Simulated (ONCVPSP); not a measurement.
## Cutoff test, samarium (Sm), ONCV

* Element: samarium
* Generator: ONCVPSP 4.0.1
* Type: optimised norm-conserving Vanderbilt (ONCV)
* Functional: revPBE
* Relativity: scalar-relativistic
* Frozen core: [Kr] 4d10 4f6
* Valence charge: 10
* Reference configuration: 5s2 5p6 6s1.75 6p0.25
* Partial waves: 5s+6s: rc 2.10 bohr, ncon 3, nbas 7, qcut 6.6 1/bohr, 2 projectors; 5p+6p: rc 2.90 bohr, ncon 4, nbas 8, qcut 5.2 1/bohr, 2 projectors; d scattering state at 0.09 Ha: rc 2.85 bohr, ncon 3, nbas 8, qcut 3.1 1/bohr, 2 projectors, debl 4 Ha
* Local potential: polynomial inside 1.35 bohr (lpopt 5, dvloc0 1 Ha)
* Core correction: none

In the d channel the program set the typed energies aside and used 0.050, 4.050 Ha.

Question: For each optimised wave give the share of its norm inside rc, the residual kinetic energy above qcut (Ha) and the cutoffs (Ha) for errors of 10, 1, 0.1 and 0.01 mHa per electron.

Answer:

| wave | norm inside rc | residual KE | 10 mHa | 1 mHa | 0.1 mHa | 0.01 mHa |
| --- | --- | --- | --- | --- | --- | --- |
| 5s | 0.919 | 2.1e-07 | 10.4 | 13.7 | 16.3 | 18.4 |
| 6s | 0.044 | 2.8e-08 | 7.3 | 11.7 | 15.0 | 17.4 |
| 5p | 0.965 | 4.9e-09 | 5.1 | 6.8 | 8.4 | 9.9 |
| 6p | 0.042 | 2.5e-09 | 3.0 | 4.8 | 6.3 | 7.6 |
| d projector 1 | 0.086 | 5.7e-04 | 2.9 | 4.4 | 14.3 | 36.5 |
| d projector 2 | 0.145 | 5.6e-01 | 51.4 | 100.6 | not reached | not reached |

The occupied waves need 14 Ha and 16 Ha for 1 and 0.1 mHa. The cutoffs count occupied waves only; projector 2 of the d channel, the hardest unoccupied one, needs 101 Ha at the loose tolerance. Note: no bound ghost flagged; GHOST(+) flagged for s at 63.0 eV, d at 120.4 eV, d at 156.6 eV, d at 313.8 eV, d at 510.2 eV. Tests left out (the all-electron energies of this program are off by 10 to 40 meV for near-neutral 4f atoms).

Timing: the ONCVPSP run behind this took 6.2 s of wall time on one thread (processor not recorded).
